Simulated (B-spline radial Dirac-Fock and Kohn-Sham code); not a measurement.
**Compton profile of Sg⁸⁸⁺**

System: seaborgium as Sg⁸⁸⁺, [Ne] 3s2 3p6 (predicted ground configuration).

Model: the impulse approximation on Dirac-Fock densities. Program: a radial atomic solver. pz is in atomic units of momentum; subshell profiles are per electron, for a selection of subshells; open shells are spread over both j values by their weights.

| pz | J total | J 2p1/2 | J 3p1/2 | J 3p3/2 |
| --- | --- | --- | --- | --- |
| 0 | 0.3773 | 0.00986 | 0.0253 | 0.0289 |
| 1.1 | 0.3762 | 0.00986 | 0.0253 | 0.0289 |
| 1.5 | 0.3752 | 0.00986 | 0.0253 | 0.0289 |
| 2 | 0.3736 | 0.00986 | 0.0253 | 0.0289 |
| 2.7 | 0.3706 | 0.00986 | 0.0252 | 0.0289 |
| 3.7 | 0.3648 | 0.00986 | 0.0252 | 0.0287 |
| 5 | 0.3544 | 0.00986 | 0.0250 | 0.0284 |
| 6.8 | 0.3349 | 0.00985 | 0.0244 | 0.0273 |
| 9.1 | 0.3029 | 0.00982 | 0.0229 | 0.0248 |
| 12 | 0.2557 | 0.00975 | 0.0198 | 0.0199 |
| 17 | 0.1786 | 0.00947 | 0.0127 | 0.0104 |
| 23 | 0.1186 | 0.00882 | 0.00552 | 0.00359 |
| 30 | 0.08376 | 0.00767 | 0.00183 | 0.00164 |

J(0) = 0.3773. The 3p3/2 subshell gives the largest part, 31 %.

Mean momentum ⟨p⟩ by subshell (a.u.): 1s1/2 152, 2s1/2 54.1, 2p1/2 69.0, 2p3/2 49.5, 3s1/2 27.6, 3p1/2 32.4, 3p3/2 26.8.

Values without a named source are computed, but for edge energies of neutral atoms, which are taken from tables.
